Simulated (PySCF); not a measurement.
# Md: excitation energy

Md [Rn] 5f13 7s2 (2F) → Md [Rn] 5f13 7s1 7p1 (high-spin determinant), as a difference of total energies. All numbers are calculated (PySCF 2.14, the spin-free X2C one-electron Hamiltonian (Gaussian nucleus), in cc-pVDZ-X2C). Correlated levels: valence: [Xe] 4f14 5d10 frozen. The calculations carry no spin-orbit coupling.

```
           method  excitation energy (cm⁻¹)
              UHF                     14268
    MP2 (valence)                     22773
SCS-MP2 (valence)                     22659
   CCSD (valence)                     20939
CCSD(T) (valence)                     21676
```

A first-order spin-orbit estimate (lowest level to lowest level, LS coupling) adds 0.187 eV.

The basis was made for the ground configuration and has no added diffuse functions, so the excitation energy can come out too high.

One determinant can mix LS terms or lose the atom's symmetry, so its energy needn't be that of a pure term.
